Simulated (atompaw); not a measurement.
Pseudopotential generation for barium (Ba): PAW (atompaw), PBE, scalar-relativistic.

atompaw 4.2.0.5 was run on this input:

```
Ba 56
GGA-PBE scalarrelativistic loggrid 2001 logderivrange -5 5 251
6 6 5 0 0 0
6 0 1
6 1 1
5 2 0
0 0 0
c
c
c
c
v
v
c
c
c
v
v
c
c
v
3
3.00 2.70 2.60 3.00
n
n
y
1.05
n
y
0.25
y
0.85
n
custom rrkj vanderbiltortho besselshape
4 1 troulliermartins
1.85
2.70
2.65
3.00
3.00
3.00
3.00
3.00
PWSCFOUT
UPFDX 0.0125d0 UPFXMIN -7.d0 UPFZMESH 56.d0
END
```

Command:

```bash
atompaw < Ba.input > Ba.log
```

Output (summary file):

```
Completed calculations for Ba (AE)

 Exchange-correlation type: GGA, Perdew-Burke-Ernzerhof

 Radial integration grid is logarithmic
 r0 =   1.1975110E-04 h =   6.7060616E-03   n =      2001 rmax =   8.0000000E+01

 Scalar relativistic calculation

 AEatom converged in  36 iterations
   nz     =  56.00
   delta  =       2.760412084858E-15

 All Electron Orbital energies:
  n  l      occupancy      energy
  1  0      2.0000000E+00 -2.7386717E+03
  2  0      2.0000000E+00 -4.3294613E+02
  3  0      2.0000000E+00 -9.1457187E+01
  4  0      2.0000000E+00 -1.8012670E+01
  5  0      2.0000000E+00 -2.5596307E+00
  6  0      1.0000000E+00 -2.7995195E-01
  2  1      6.0000000E+00 -3.8822321E+02
  3  1      6.0000000E+00 -7.7121531E+01
  4  1      6.0000000E+00 -1.3389243E+01
  5  1      6.0000000E+00 -1.4594834E+00
  6  1      1.0000000E+00 -1.2774142E-01
  3  2      1.0000000E+01 -5.6307430E+01
  4  2      1.0000000E+01 -6.6774292E+00
  5  2      0.0000000E+00 -2.0816846E-01

 Total energy
   Total                    :   -16270.98042102792169

 ---
 Completed calculations for Ba (SC)

 Exchange-correlation type: GGA, Perdew-Burke-Ernzerhof

 Radial integration grid is logarithmic
 r0 =   1.1975110E-04 h =   6.7060616E-03   n =      2001 rmax =   8.0000000E+01

 Scalar relativistic calculation

 SCatom converged in   4 iterations
   nz     =  56.00
   delta  =       1.150794694918E-14

 Valence Electron Orbital energies:
  n  l      occupancy      energy
   5  0      2.0000000E+00 -2.5596307E+00
   6  0      1.0000000E+00 -2.7995195E-01
   5  1      6.0000000E+00 -1.4594834E+00
   6  1      1.0000000E+00 -1.2774142E-01
   5  2      0.0000000E+00 -2.0816846E-01

 Total energy
   Total                    :   -16270.98042100417842
   Valence                  :     -435.88816928560641

 PAW parameters:
       lmax =            3
         rc =    3.0123612551233894
        irc =         1512
   rc_shape =    2.7058680122816385
    rc_vloc =    2.6166396948523389
    rc_core =    3.0123612551233894
   Vloc: Norm-conserving Troullier-Martins with l= 4;e=   1.0000E+00
   Projector type: RRKJ pseudization + Vanderbilt ortho.
   Bessel compensation charge shape zeroed at   2.7059E+00

 Number of basis functions     8
 No.   n  nodes  l      Energy         Cp coeff         Occ
  1    5    4    0   -0.2559631E+01 -0.1074404E+02  0.2000000E+01
  2    6    5    0   -0.2799520E+00 -0.2957160E+02  0.1000000E+01
  3    5    3    1   -0.1459483E+01 -0.3954370E+01  0.6000000E+01
  4    6    4    1   -0.1277414E+00 -0.1256689E+02  0.1000000E+01
  5    5    2    2   -0.2081685E+00 -0.5463345E+02  0.0000000E+00
  6  999    3    2    0.1050000E+01 -0.3888128E+00  0.0000000E+00
  7  999    0    3    0.2500000E+00 -0.4838066E-01  0.0000000E+00
  8  999    1    3    0.8500000E+00  0.4742540E+01  0.0000000E+00

 Eigenvalues of overlap operator (in the basis of projectors):
    1        1.82783583E-02
    2        2.21391558E-02
    3        4.09037635E-02
    4        6.80565601E-02
    5        2.90905813E+01
    6        4.01128360E+01
    7        5.05736660E+01
    8        2.58994026E+02

 Orbital leakage outside PAW augmentation regions
   orb  is_core?  %out_of_sphere
   1 0    T           0.00
   2 0    T          -0.00
   3 0    T          -0.00
   4 0    T           0.00
   5 0    F           1.78
   6 0    F          88.17
   2 1    T           0.00
   3 1    T           0.00
   4 1    T           0.00
   5 1    F           6.57
   6 1    F          95.99
   3 2    T          -0.00
   4 2    T           0.00
   5 2    F          51.56

 Summary of PAW energies
   Total valence energy     :   -435.88732793433928
   Smooth energy            :      7.92561773746521
   One center               :   -443.81294567180447
   Smooth kinetic           :     16.19573294203338
   Vloc energy              :     -8.23805461451846
   Smooth exch-corr         :     -9.96421366848196
   One-center xc            :   -384.89391741451578
```

Note: ghost state, extra bound levels that the all-electron valence spectrum of the same l lacks: s at -36.0 eV. A true bound ghost makes a file unfit for plane-wave use.

The run took about 5.1 s on one core of a shared server CPU.
